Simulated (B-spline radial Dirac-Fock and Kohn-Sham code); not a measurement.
## Compton profile of Pa⁸⁵⁺

System: protactinium as Pa⁸⁵⁺, configuration [He] 2s2 2p2.

Input of the calculation (task.json; shells as n, l, electrons):

```json
{"items": [{
  "Z": 91,
  "q": 85,
  "cfg": [[1, 0, 2], [2, 0, 2], [2, 1, 2]],
  "A": 231,
  "rrms": 5.6995,
  "do": ["scatter"],
  "s": [0.0, 0.1, 0.12, 0.15, 0.18, 0.22, 0.26, 0.32, 0.38, 0.46, 0.56, 0.68, 0.83, 1.0, 1.22, 1.48, 1.79, 2.17, 2.63, 3.19, 3.86, 4.68, 5.68],
  "pz": [0, 0.1, 0.15, 0.22, 0.32, 0.47, 0.68, 1.0, 1.5, 2.2, 3.2, 4.7, 6.9, 10.0, 15.0, 22.0, 32.0, 47.0, 69.0, 100.0, 150.0],
  "hv_scatter": [1000, 5000, 20000, 30000, 100000, 200000, 500000, 1000000]
}]}
```

Run with: `python xray_run.py task.json out`

The computed values come from a radial atomic solver: the impulse approximation on Dirac-Fock orbitals of the configuration average with a finite nucleus. pz is in atomic units of momentum; subshell profiles are per electron, for a selection of subshells; open shells are spread over both j values by their weights.

| pz | J total | J 1s1/2 | J 2s1/2 | J 2p1/2 | J 2p3/2 |
| --- | --- | --- | --- | --- | --- |
| 6.9 | 0.08823 | 0.00743 | 0.0228 | 0.0125 | 0.0146 |
| 10 | 0.08146 | 0.00732 | 0.0197 | 0.0124 | 0.0144 |
| 15 | 0.06812 | 0.00708 | 0.0140 | 0.0119 | 0.0135 |
| 22 | 0.04936 | 0.00661 | 0.00717 | 0.0104 | 0.0112 |
| 32 | 0.02996 | 0.00576 | 0.00215 | 0.00735 | 0.00693 |
| 47 | 0.01601 | 0.00439 | 0.000699 | 0.00350 | 0.00262 |
| 69 | 0.008112 | 0.00270 | 0.000628 | 0.00105 | 0.000561 |
| 100 | 0.003546 | 0.00130 | 0.000346 | 0.000230 | 8.09e-05 |
| 150 | 0.001115 | 0.000433 | 0.000107 | 3.63e-05 | 7.27e-06 |

Problem. What is the peak value J(0), and which subshell contributes most to it?

Solution. J(0) = 0.09511. The 2s1/2 subshell gives the largest part, 55 %.

Mean momentum ⟨p⟩ by subshell (a.u.): 1s1/2 109, 2s1/2 40.3, 2p1/2 52.0, 2p3/2 42.5.
